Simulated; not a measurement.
Task: The curium ion Cm7+ is in [Rn] 5f(5/2: 3, 7/2: 0). Calculated with a radial shooting solver on a logarithmic mesh with Libxc functionals: Dirac Kohn-Sham, relativistic LDA (MacDonald-Vosko exchange, VWN5 correlation), spin-unpolarised, spherical densities, finite nucleus; Fermi nuclear charge, rms radius of each element as measured or else 0.836 A^(1/3) + 0.57 fm. Sub-shells are occupied by j as written (lower j first in brackets). One electron is removed from 6p1/2, 6p3/2, 5f5/2, 6s1/2 in turn, with full relaxation. Which removal costs least, and what does each cost?

Result: 5f5/2 110.29 eV; 6p3/2 112.07 eV; 6p1/2 128.79 eV; 6s1/2 152.23 eV. The 5f5/2 electron leaves first.

Run times: 5 timed runs behind this took 0.17 to 0.18 s of wall time each (median 0.17 s), on one thread (processor not recorded).
